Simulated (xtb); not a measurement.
xtb input (GFN2-xTB):

```bash
xtb mol.xyz --gfn 2 --sp --chrg -1 --uhf 0
```
mol.xyz:
```
17

C      2.82173425    -0.00403984    -0.35676528
C      1.29496453    -0.03229472    -0.50883510
C      0.60144329     0.88422089     0.47451730
C     -0.62954925     0.55061363     0.90514646
C     -1.50154288    -0.63717286     0.51700118
C     -2.48121067    -0.31646685    -0.62167500
H      3.10658394    -0.35383324     0.64048544
H      3.32903952    -0.63583375    -1.10035365
H      3.18486921     1.02315842    -0.44832088
H      1.05594735     0.31076333    -1.52835414
H      0.98195593    -1.10072964    -0.48062524
H     -1.14542284     1.21853685     1.61071422
H     -2.08475489    -0.98075615     1.38516499
H     -0.88154159    -1.48594694     0.20875069
H     -3.12732053     0.52327784    -0.34670616
H     -1.92923204    -0.01925344    -1.51632898
H     -3.12515975    -1.16854484    -0.88076352
```

Output:

```
           -------------------------------------------------
          |                Calculation Setup                |
           -------------------------------------------------

           -------------------------------------------------
          |                 G F N 2 - x T B                 |
           -------------------------------------------------

        Reference                      10.1021/acs.jctc.8b01176
      * Hamiltonian:
        H0-scaling (s, p, d)           1.850000    2.230000    2.230000
        zeta-weighting                 0.500000
      * Dispersion:
        s8                             2.700000
        a1                             0.520000
        a2                             5.000000
        s9                             5.000000
      * Repulsion:
        kExp                           1.500000    1.000000
        rExp                           1.000000
      * Coulomb:
        alpha                          2.000000
        third order                    shell-resolved
        anisotropic                    true
        a3                             3.000000
        a5                             4.000000
        cn-shift                       1.200000
        cn-exp                         4.000000
        max-rad                        5.000000

          ...................................................
          :                      SETUP                      :
          :.................................................:
          :  # basis functions                  35          :
          :  # atomic orbitals                  35          :
          :  # shells                           23          :
          :  # electrons                        36          :
          :  max. iterations                   250          :
          :  Hamiltonian                  GFN2-xTB          :
          :  restarted?                      false          :
          :  GBSA solvation                  false          :
          :  PC potential                    false          :
          :  electronic temp.          300.0000000     K    :
          :  accuracy                    1.0000000          :
          :  -> integral cutoff          0.2500000E+02      :
          :  -> integral neglect         0.1000000E-07      :
          :  -> SCF convergence          0.1000000E-05 Eh   :
          :  -> wf. convergence          0.1000000E-03 e    :
          :  Broyden damping             0.4000000          :
          :  net charge                         -1          :
          :  unpaired electrons                  0          :
          ...................................................

 iter      E             dE          RMSdq      gap      omega  full diag
   1    -18.6676670 -0.186677E+02  0.378E+00    3.72       0.0  T
   2    -18.7713792 -0.103712E+00  0.250E+00    3.38       1.0  T
   3    -18.7849380 -0.135588E-01  0.139E+00    3.74       1.0  T
   4    -18.7847571  0.180832E-03  0.792E-01    3.54       1.0  T
   5    -18.7896109 -0.485378E-02  0.101E-01    3.69       1.0  T
   6    -18.7896114 -0.464161E-06  0.578E-02    3.68       1.0  T
   7    -18.7896297 -0.183569E-04  0.159E-02    3.69       1.5  T
   8    -18.7896306 -0.922668E-06  0.391E-03    3.69       6.2  T
   9    -18.7896307 -0.305863E-07  0.379E-03    3.69       6.4  T
  10    -18.7896308 -0.138789E-06  0.298E-04    3.69      81.4  T
  11    -18.7896308  0.396980E-10  0.181E-04    3.69     133.8  T

   *** convergence criteria satisfied after 11 iterations ***

         #    Occupation            Energy/Eh            Energy/eV
      -------------------------------------------------------------
         1        2.0000           -0.4382600             -11.9257
       ...           ...                  ...                  ...
        12        2.0000           -0.2658030              -7.2329
        13        2.0000           -0.2640602              -7.1854
        14        2.0000           -0.2448651              -6.6631
        15        2.0000           -0.2333986              -6.3511
        16        2.0000           -0.1841756              -5.0117
        17        2.0000           -0.1119575              -3.0465
        18        2.0000           -0.0576865              -1.5697 (HOMO)
        19                          0.0779254               2.1205 (LUMO)
        20                          0.2831731               7.7055
        21                          0.2946286               8.0173
        22                          0.2965666               8.0700
        23                          0.3103242               8.4444
       ...                                ...                  ...
        35                          0.8400669              22.8594
      -------------------------------------------------------------
                  HL-Gap            0.1356119 Eh            3.6902 eV
             Fermi-level            0.0101195 Eh            0.2754 eV

 SCC (total)                   0 d,  0 h,  0 min,  0.008 sec
 SCC setup                      ...        0 min,  0.000 sec (  1.264%)
 Dispersion                     ...        0 min,  0.000 sec (  1.238%)
 classical contributions        ...        0 min,  0.000 sec (  0.369%)
 integral evaluation            ...        0 min,  0.001 sec ( 14.886%)
 iterations                     ...        0 min,  0.004 sec ( 49.179%)
 molecular gradient             ...        0 min,  0.002 sec ( 30.591%)
 printout                       ...        0 min,  0.000 sec (  2.258%)

         :::::::::::::::::::::::::::::::::::::::::::::::::::::
         ::                     SUMMARY                     ::
         :::::::::::::::::::::::::::::::::::::::::::::::::::::
         :: total energy             -18.516195636995 Eh    ::
         :: gradient norm              0.027928887356 Eh/a0 ::
         :: HOMO-LUMO gap              3.690186493015 eV    ::
         ::.................................................::
         :: SCC energy               -18.789620715357 Eh    ::
         :: -> isotropic ES            0.121513023321 Eh    ::
         :: -> anisotropic ES          0.019276453032 Eh    ::
         :: -> anisotropic XC          0.009854743227 Eh    ::
         :: -> dispersion             -0.011317690482 Eh    ::
         :: repulsion energy           0.273425078362 Eh    ::
         :: add. restraining           0.000000000000 Eh    ::
         :: total charge              -1.000000000000 e     ::
         :::::::::::::::::::::::::::::::::::::::::::::::::::::

           -------------------------------------------------
          |                Property Printout                |
           -------------------------------------------------

    * Orbital Energies and Occupations

         #    Occupation            Energy/Eh            Energy/eV
      -------------------------------------------------------------
         1        2.0000           -0.4382600             -11.9257
       ...           ...                  ...                  ...
         6        2.0000           -0.3321135              -9.0373
         7        2.0000           -0.3252508              -8.8505
         8        2.0000           -0.3182132              -8.6590
         9        2.0000           -0.3158758              -8.5954
        10        2.0000           -0.2870978              -7.8123
        11        2.0000           -0.2834237              -7.7124
        12        2.0000           -0.2658030              -7.2329
        13        2.0000           -0.2640602              -7.1854
        14        2.0000           -0.2448651              -6.6631
        15        2.0000           -0.2333986              -6.3511
        16        2.0000           -0.1841756              -5.0117
        17        2.0000           -0.1119575              -3.0465
        18        2.0000           -0.0576865              -1.5697 (HOMO)
        19                          0.0779254               2.1205 (LUMO)
        20                          0.2831731               7.7055
        21                          0.2946286               8.0173
        22                          0.2965666               8.0700
        23                          0.3103242               8.4444
        24                          0.3236886               8.8080
        25                          0.3261805               8.8758
        26                          0.3364517               9.1553
        27                          0.3451394               9.3917
        28                          0.3570269               9.7152
        29                          0.3787912              10.3074
       ...                                ...                  ...
        35                          0.8400669              22.8594
      -------------------------------------------------------------
                  HL-Gap            0.1356119 Eh            3.6902 eV
             Fermi-level            0.0101195 Eh            0.2754 eV

     #   Z          covCN         q      C6AA      α(0)
     1   6 C        3.748    -0.074    21.988     6.688
     2   6 C        3.802    -0.012    20.782     6.490
     3   6 C        1.960    -0.346    42.018    10.468
     4   6 C        2.888    -0.107    30.690     9.083
     5   6 C        3.797    -0.036    21.228     6.560
     6   6 C        3.747    -0.069    21.892     6.674
     7   1 H        0.924    -0.005     3.144     2.773
     8   1 H        0.923    -0.034     3.714     3.014
     9   1 H        0.924     0.003     3.007     2.712
    10   1 H        0.923    -0.049     4.062     3.152
    11   1 H        0.921    -0.065     4.485     3.312
    12   1 H        0.923    -0.102     5.627     3.710
    13   1 H        0.923    -0.050     4.099     3.166
    14   1 H        0.924    -0.026     3.551     2.947
    15   1 H        0.924    -0.005     3.147     2.774
    16   1 H        0.924     0.006     2.957     2.689
    17   1 H        0.923    -0.029     3.617     2.974

 Mol. C6AA /au·bohr⁶  :       2675.293590
 Mol. C8AA /au·bohr⁸  :      56559.709558
 Mol. α(0) /au        :         79.185592

Wiberg/Mayer (AO) data.
largest (>0.10) Wiberg bond orders for each atom

 ---------------------------------------------------------------------------
     #   Z sym  total        # sym  WBO       # sym  WBO       # sym  WBO
 ---------------------------------------------------------------------------
     1   6 C    3.988 --     2 C    1.001     7 H    0.990     9 H    0.990
                             8 H    0.987
     2   6 C    3.938 --     1 C    1.001     3 C    0.989    10 H    0.967
                            11 H    0.949
     3   6 C    3.034 --     4 C    1.915     2 C    0.989
     4   6 C    3.883 --     3 C    1.915    12 H    0.959     5 C    0.953
     5   6 C    3.954 --     6 C    0.997    13 H    0.975    14 H    0.969
                             4 C    0.953
     6   6 C    3.991 --     5 C    0.997    16 H    0.990    15 H    0.990
                            17 H    0.986
     7   1 H    1.000 --     1 C    0.990
     8   1 H    0.998 --     1 C    0.987
     9   1 H    1.000 --     1 C    0.990
    10   1 H    0.998 --     2 C    0.967
    11   1 H    0.996 --     2 C    0.949
    12   1 H    0.989 --     4 C    0.959
    13   1 H    0.997 --     5 C    0.975
    14   1 H    0.999 --     5 C    0.969
    15   1 H    1.000 --     6 C    0.990
    16   1 H    1.000 --     6 C    0.990
    17   1 H    0.999 --     6 C    0.986
 ---------------------------------------------------------------------------

Topologies differ in total number of bonds
Writing topology from bond orders to xtbtopo.mol

molecular dipole:
                 x           y           z       tot (Debye)
 q only:       -0.062      -0.456      -0.542
   full:       -0.425      -1.176      -0.919       3.944
Note: The following floating-point exceptions are signalling: IEEE_UNDERFLOW_FLAG IEEE_DENORMAL
normal termination of xtb
molecular quadrupole (traceless):
                xx          xy          yy          xz          yz          zz
 q only:       -6.214      -1.000       3.211       2.433      -2.078       3.002
  q+dip:       -3.597      -2.273       1.006      -0.112      -2.823       2.591
   full:       -3.771      -2.709       0.802       0.455      -3.202       2.969

           -------------------------------------------------
          | TOTAL ENERGY              -18.516195636995 Eh   |
          | GRADIENT NORM               0.027928887356 Eh/α |
          | HOMO-LUMO GAP               3.690186493015 eV   |
           -------------------------------------------------

------------------------------------------------------------------------
------------------------------------------------------------------------
 total:
 SCF:
```

It need not be the lowest isomer of its formula. Whether it binds its extra electron was not tested at this geometry.
